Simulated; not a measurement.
All-electron atom: neutral copernicium in [Rn] 5f14 6d10 7s1 7d1 (a chosen configuration; the ground configuration is not known). All-electron calculation, scalar-relativistic Kohn-Sham, LDA (Slater exchange, Perdew-Wang correlation), spin-polarised, spherical densities, finite nucleus; open shells are filled with parallel spins first (spin-orbit coupling, left out, can overturn this in heavy ions); Fermi nuclear charge, rms radius 6.07 fm (estimated from 0.836 A^(1/3) + 0.57 fm). Program: a radial shooting solver on a logarithmic mesh with Libxc functionals.

Radial electron density D(r) = 4 pi r^2 rho(r):

r (bohr)   D(r) (e/bohr)   spin D(r)
0.0006412          43.44     0.00194
0.000919           62.69     0.00273
0.001317           87.48     0.00365
0.001888           116.8     0.00454
0.002706           146.9     0.00507
0.003879           170.1     0.00470
0.005515           177.1     0.00309
0.007905           164.8    0.000688
0.01133            148.4  -0.0000312
0.01624            161.6     0.00386
0.02328            211.5     0.00904
0.03337            233.2     0.00442
0.04782            193.5    -0.00200
0.06855            203.5      0.0125
0.09825            230.1     0.00565
0.1408             164.2      0.0110
0.2019             180.7      0.0167
0.2893             125.1      0.0184
0.4114             73.52      0.0356
0.5897             68.14      0.0328
0.8452             34.96       0.106
1.211              19.08    -0.00725
1.736              8.698       0.514
2.489              2.697       0.505
3.567             0.4496       0.148
5.113            0.08064      0.0655
7.329             0.1058       0.106
10.5              0.1023       0.102
15.06            0.03395      0.0339
21.58           0.002481     0.00248

D(r) has 6 maxima, at r = 0.00526, 0.0310, 0.0907, 0.213, 0.491, 8.74 bohr, and minima at 0.0122, 0.0552, 0.155, 0.405, 5.41 bohr, inside which lie 1.77, 10.50, 30.36, 62.79, 111.08 electrons.

The run behind this took 0.4 s of wall time on one thread (processor not recorded).
